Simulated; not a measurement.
Cost and result for the atomization energy of C2H7ISi, SMILES `C[SiH](C)I` (11 atoms, 10 bonds).

Z-matrix (Å, degrees):
```
C
Si 1 1.862
H 1 1.092 2 110.7
H 1 1.094 2 109.9 3 -119.8
H 1 1.091 2 110.9 3 120.3
C 2 1.862 1 112.6 3 58.6
I 2 2.461 1 108.5 3 -61.5
H 2 1.486 1 110.7 3 -177.0
H 6 1.094 2 109.9 1 61.3
H 6 1.092 2 110.7 1 -58.5
H 6 1.091 2 111.0 1 -178.8
```

Total charge 0; spin multiplicity 1. Correlated methods include outer-core shells of I, which these sets cover unevenly. I: def2 effective core potential. All single points use the PBE0-D4/def2-TZVP geometry. Program: an electronic-structure code. All runs use 4 threads of a server CPU on a shared host. Times are those of one run each, without the atoms' runs, and a repeat can differ threefold. Electronic energies, without spin–orbit coupling; frozen cores. CCSD(T)/CBS adds CCSD(T) − MP2 in def2-TZVPP to the MP2 limit, and its time is that of the two runs behind it. T1 = 0.008. With those shells the extrapolation isn't a true limit. B3LYP takes the VWN-RPA correlation (the form of Gaussian; ORCA's B3LYP/G).

CCSD(T)/CBS is a level of theory with its own doubt, some kJ/mol a heavy atom from the limit and from the frozen cores, so smaller differences don't rank the functionals.

| level | functions | wall time |
| --- | --- | --- |
| revPBE-D4/def2-TZVPP | 252 | 2 s |
| PBE-D4/def2-TZVPP (with forces) | 252 | 2.4 s |
| BHLYP-D4/def2-TZVPP | 252 | 3 s |
| r2SCAN-D4/def2-TZVPP (with forces) | 252 | 4.1 s |
| r2SCANh-D4/def2-TZVPP | 252 | 4.6 s |
| B3LYP-D4/def2-TZVPP (with forces) | 252 | 5 s |
| PBE-QIDH/def2-TZVPP | 252 | 5.5 s |
| CCSD(T)/def2-SVP | 107 | 6 s |
| ωB97X-V/def2-TZVPP | 252 | 6.5 s |
| ωB97M-V/def2-TZVPP (with forces) | 252 | 9 s |
| MP2/def2-QZVPP | 476 | 18 s |
| CCSD(T)/def2-TZVPP | 252 | 2.5 min |
| CCSD(T)/CBS(def2) | – | 2.8 min |

Problem. What atomization energy does each give, and how far from CCSD(T)/CBS? (Best estimate.)

Solution. Computed: 
```tsv
level	atomization (kJ/mol)	difference from CCSD(T)/CBS	per bond
revPBE-D4/def2-TZVPP	3815.5	-56.7	-5.7
PBE-D4/def2-TZVPP (with forces)	3887.2	15.0	1.5
BHLYP-D4/def2-TZVPP	3795.7	-76.5	-7.6
r2SCAN-D4/def2-TZVPP (with forces)	3869.1	-3.1	-0.3
r2SCANh-D4/def2-TZVPP	3858.7	-13.5	-1.3
B3LYP-D4/def2-TZVPP (with forces)	3853.2	-19.0	-1.9
PBE-QIDH/def2-TZVPP	3850.1	-22.1	-2.2
CCSD(T)/def2-SVP	3651.7	-220.5	-22.0
ωB97X-V/def2-TZVPP	3868.6	-3.6	-0.4
ωB97M-V/def2-TZVPP (with forces)	3862.5	-9.7	-1.0
MP2/def2-QZVPP	3860.4	-11.8	-1.2
CCSD(T)/def2-TZVPP	3775.7	-96.5	-9.6
CCSD(T)/CBS(def2)	3872.2	0.0	0.0
```

From PBE to PBE0 (25 % exact exchange), in def2-TZVPP and without D4, the atomization energy moves by −19.2 kJ/mol: exact exchange takes away binding that semilocal exchange gives to molecules. The D4 term adds +40.3 kJ/mol with B3LYP and +21.3 kJ/mol with PBE0; it sums over pairs of atoms, weighted by their polarisabilities, and B3LYP, whose exchange is more repulsive, gets the larger term. At CCSD(T), def2-SVP lies −220.5 kJ/mol from the extrapolated value and def2-TZVPP −96.4 kJ/mol: correlation converges slowly with the basis, and small sets miss more of it in the bonded molecule than in its fragments.

Spin–orbit coupling would lower the free I atoms strongly, and the atomization energy with them, by more than many differences here.

Hardware for the timed runs behind this: 2 to 4 threads of Arm Neoverse V2 (where recorded). Some machines were shared, and the program was a development build.
